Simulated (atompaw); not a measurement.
# LDA (PW92) PAW (atompaw) dataset for Sb, scalar-relativistic all-electron reference.

atompaw 4.2.0.5 was run on this input:

```
Sb 51
LDA-PW scalarrelativistic loggrid 1500 logderivrange -13 5 451
5 5 4 0 0 0
5 1 3
0 0 0
c
c
c
v
v
c
c
v
v
c
v
2
1.55 1.25 1.50 0.80
n
n
y
-1
n
custom polynom vanderbiltortho sinc
3 -0.5 ultrasoft
1.35
1.45
1.25
1.55
1.55
1.55
PWSCFOUT
UPFDX 0.0125d0 UPFXMIN -7.d0 UPFZMESH 51.d0
END
```

Command:

```bash
atompaw < Sb.input > Sb.log
```

Resulting log (summary file):

```
Completed calculations for Sb (AE)

 Exchange-correlation type: LDA, Perdew-Wang correlation

 Radial integration grid is logarithmic
 r0 =   1.7079462E-04 h =   8.7105254E-03   n =      1500 rmax =   8.0000000E+01

 Scalar relativistic calculation

 AEatom converged in  30 iterations
   nz     =  51.00
   delta  =       7.430322375605E-17

 All Electron Orbital energies:
  n  l      occupancy      energy
  1  0      2.0000000E+00 -2.2248637E+03
  2  0      2.0000000E+00 -3.3862742E+02
  3  0      2.0000000E+00 -6.6349903E+01
  4  0      2.0000000E+00 -1.0914217E+01
  5  0      2.0000000E+00 -9.6175251E-01
  2  1      6.0000000E+00 -3.0418200E+02
  3  1      6.0000000E+00 -5.5120656E+01
  4  1      6.0000000E+00 -7.4679100E+00
  5  1      3.0000000E+00 -3.6695342E-01
  3  2      1.0000000E+01 -3.7933991E+01
  4  2      1.0000000E+01 -2.4664897E+00

 Total energy
   Total                    :   -12951.93531462314240

 ---
 Completed calculations for Sb (SC)

 Exchange-correlation type: LDA, Perdew-Wang correlation

 Radial integration grid is logarithmic
 r0 =   1.7079462E-04 h =   8.7105254E-03   n =      1500 rmax =   8.0000000E+01

 Scalar relativistic calculation

 SCatom converged in   1 iterations
   nz     =  51.00
   delta  =       2.940623914628E-17

 Valence Electron Orbital energies:
  n  l      occupancy      energy
   4  0      2.0000000E+00 -1.0914217E+01
   5  0      2.0000000E+00 -9.6175251E-01
   4  1      6.0000000E+00 -7.4679100E+00
   5  1      3.0000000E+00 -3.6695342E-01
   4  2      1.0000000E+01 -2.4664897E+00

 Total energy
   Total                    :   -12951.93531461985185
   Valence                  :     -762.01530197020543

 PAW parameters:
       lmax =            2
         rc =    1.5601185632443892
        irc =         1048
   rc_shape =    1.2547947966977753
    rc_vloc =    1.5066909725558342
    rc_core =   0.80465563487461267
   Vloc: Non norm-conserving form with l= 3;e=  -5.0000E-01
   Projector type: polynomial pseudization + Vanderbilt ortho.
   Sinc^2 compensation charge shape zeroed at   1.2548E+00

 Number of basis functions     6
 No.   n  nodes  l      Energy         Cp coeff         Occ
  1    4    3    0   -0.1091422E+02  0.4445709E+00  0.2000000E+01
  2    5    4    0   -0.9617525E+00  0.3334828E+01  0.2000000E+01
  3    4    2    1   -0.7467910E+01  0.4341255E+00  0.6000000E+01
  4    5    3    1   -0.3669534E+00  0.8689334E+01  0.3000000E+01
  5    4    1    2   -0.2466490E+01 -0.1088509E+02  0.1000000E+02
  6  999    2    2   -0.1000000E+01 -0.7979317E-01  0.0000000E+00

 Eigenvalues of overlap operator (in the basis of projectors):
    1        3.86490893E-02
    2        5.05016134E-01
    3        8.58404315E-01
    4        1.65884604E+01
    5        6.84076172E+02
    6        1.19302753E+03

 Orbital leakage outside PAW augmentation regions
   orb  is_core?  %out_of_sphere
   1 0    T           0.00
   2 0    T           0.00
   3 0    T           0.00
   4 0    F           1.01
   5 0    F          81.68
   2 1    T          -0.00
   3 1    T           0.00
   4 1    F           2.42
   5 1    F          92.59
   3 2    T           0.00
   4 2    F          11.06

 Summary of PAW energies
   Total valence energy     :   -762.01532579335105
   Smooth energy            :    170.81081492461132
   One center               :   -932.82614071796240
   Smooth kinetic           :    113.17868014784690
   Vloc energy              :     -8.79938014642875
   Smooth exch-corr         :    -32.87242961967643
   One-center xc            :   -296.27342316952786
```

The run took about 5.1 s on one core of a shared server CPU.
